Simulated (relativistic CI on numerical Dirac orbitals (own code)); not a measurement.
**Electric-dipole lines of Rf LXXXVIII**

Calculated at this level of theory: Dirac-Coulomb-Breit CI, separate exchange-only KLI orbitals for each configuration, QED by a radiative potential, unscaled Slater integrals (own radial code, finite nucleus).

Configuration list (outside the closed core [Ne]): 3s2 3p5, 3s2 3p4 3d, 3s 3p6, 3s 3p5 3d, 3s 3p4 3d2, 3p6 3d, 3s2 3p4 4s, 3s2 3p3 3d 4p, 3s2 3p4 4p, 3s 3p4 3d 4s, 3p6 4s, 3s2 3p4 4d, 3s2 3p4 4f, 3p6 4p, 3s 3p5 4s, 3s 3p5 4p, 3p5 3d 4p, 3s 3p5 4d, 3s 3p5 4f, 3s2 3p4 5s, 3s2 3p3 4s 4p, 3s2 3p4 5p, 3s2 3p4 5d, 3s2 3p4 5f, 3s2 3p4 5g, 3s 3p4 4s2, 3s2 3p4 6s, 3s 3p5 5s, 3s2 3p3 3d2, 3s2 3p2 3d3, 3s 3p3 3d3, 3s2 3p2 3d2 4s, 3s2 3p2 3d2 4p, 3s2 3p2 3d2 4d, 3p5 3d2, 3p4 3d3, 3p4 3d2 4s, 3p4 3d2 4p, 3p4 3d2 4d, 3s2 3p3 3d 4s, 3s 3p3 3d2 4s, 3s2 3p2 3d 4s2, 3s2 3p2 3d 4s 4p, 3s2 3p2 3d 4s 4d, 3p5 3d 4s, 3p4 3d 4s2, 3p4 3d 4s 4p, 3p4 3d 4s 4d, 3s2 3p3 4s2, 3s 3p3 3d 4s2, 3s2 3p2 4s2 4p, 3s2 3p2 4s2 4d, 3s2 3p3 4p2, 3s2 3p2 3d 4p2, 3s 3p3 3d 4p2, 3s2 3p2 4s 4p2, 3s2 3p2 4p3, 3s2 3p2 4p2 4d. Double excitations out of closed p, d and f shells are left out; levels of such configurations are missing from the list, as are those of other unlisted configurations, and high levels can miss mixing partners. These lack a partner that the ground configuration has and come out too high: 3s2 3p4 4f, 3s 3p5 4p, 3s 3p5 4d, 3s 3p5 4f, 3s2 3p4 5s.

| λ vac (nm) | Lower | Upper | A (s⁻¹) | E lower (10³ cm⁻¹) | E upper (10³ cm⁻¹) |
| --- | --- | --- | --- | --- | --- |
| 0.50995 | 3s2 3p3 3d2 2G°_7/2 [12] | 3s2 3p2 3d3 2F_5/2 [166] | 1.38e+14 | 6221.9 | 25831.7 |
| 0.51234 | 3s2 3p3 3d2 2H°_11/2 [20] | 3s2 3p2 3d3 2G_9/2 [275] | 1.36e+14 | 9379.5 | 28898.0 |
| 0.51281 | 3s2 3p4 3d 2F_7/2 [5] | 3s2 3p3 3d2 2D°_5/2 [96] | 1.46e+14 | 3071.9 | 22572.2 |
| 0.51357 | 3s2 3p4 3d 2D_3/2 [2] | 3s2 3p3 3d2 4P°_1/2 [94] | 1.53e+14 | 2973.5 | 22444.9 |
| 0.51423 | 3s2 3p4 3d 4F_9/2 [8] | 3s2 3p3 3d2 4D°_7/2 [158] | 1.24e+14 | 6063.7 | 25510.1 |
| 0.51475 | 3s2 3p4 3d 4D_5/2 [3] | 3s2 3p3 3d2 4D°_3/2 [95] | 1.07e+14 | 3060.7 | 22487.8 |
| 0.51500 | 3s2 3p4 3d 2D_3/2 [6] | 3s2 3p3 3d2 2D°_3/2 [98] | 1.41e+14 | 3338.4 | 22755.8 |
| 0.51543 | 3s2 3p3 3d2 2G°_9/2 [30] | 3s2 3p2 3d3 2G_9/2 [281] | 1.15e+14 | 9667.7 | 29068.8 |
| 0.51581 | 3s2 3p4 3d 2F_7/2 [7] | 3s2 3p3 3d2 2D°_5/2 [156] | 1.12e+14 | 6048.8 | 25435.6 |
| 0.51592 | 3s2 3p3 3d2 2H°_11/2 [20] | 3s2 3p2 3d3 2H_11/2 [270] | 1.52e+14 | 9379.5 | 28762.4 |
| 0.51648 | 3s2 3p5 2P°_3/2 [1] | 3s2 3p4 3d 2P_1/2 [68] | 1.69e+14 | 0.0 | 19361.7 |
| 0.51759 | 3s2 3p4 3d 2F_7/2 [5] | 3s2 3p3 3d2 2F°_7/2 [93] | 1.15e+14 | 3071.9 | 22392.3 |
| 0.51772 | 3s2 3p4 3d 4D_5/2 [3] | 3s2 3p3 3d2 2D°_5/2 [92] | 5.91e+13 | 3060.7 | 22376.2 |
| 0.51879 | 3s2 3p4 3d 2F_7/2 [7] | 3s2 3p3 3d2 2F°_7/2 [147] | 5.42e+13 | 6048.8 | 25324.4 |
| 0.51880 | 3s2 3p4 3d 4F_9/2 [8] | 3s2 3p3 3d2 2G°_9/2 [149] | 5.11e+13 | 6063.7 | 25339.0 |
| 0.52143 | 3s2 3p5 2P°_3/2 [1] | 3s2 3p4 3d 2D_3/2 [66] | 6.67e+13 | 0.0 | 19178.1 |
| 0.52210 | 3s2 3p3 3d2 2G°_7/2 [12] | 3s2 3p2 3d3 2G_7/2 [152] | 1.18e+14 | 6221.9 | 25375.3 |
| 0.52224 | 3s2 3p4 3d 4F_9/2 [8] | 3s2 3p3 3d2 4G°_11/2 [141] | 6.10e+13 | 6063.7 | 25212.0 |
| 0.52286 | 3s2 3p4 3d 2F_7/2 [7] | 3s2 3p3 3d2 4F°_9/2 [136] | 4.73e+13 | 6048.8 | 25174.2 |
| 0.52290 | 3s2 3p5 2P°_3/2 [1] | 3s2 3p4 3d 2D_5/2 [65] | 6.48e+13 | 0.0 | 19123.9 |

Terms are leading LS components. Brackets give the number of a level in order of energy, since labels repeat. The list gives strong lines, with weight on those to low levels, without lines whose two gauges differ by over a factor of 2.5, among the lowest 400 of 10092 levels, so that lines to higher ones, which can be the strongest, are missing. Levels whose partners in the same complex of configurations lie outside the list can be far off, and so can their lines. Rates are taken at the computed energies, electric ones in the length gauge.

At this charge energies of transitions that change n are usually good to better than 1 %, and those within a shell (Δn = 0) to a few per cent.

LS names give the leading component of a level, which can be under half, so a name can repeat, a term be missing and a line seem to break the LS rules.

Time and hardware: the calculation behind this took 8.3 s of wall time on one thread of Intel Xeon 6975P-C (Granite Rapids). The host was shared with other jobs, which can slow a run.
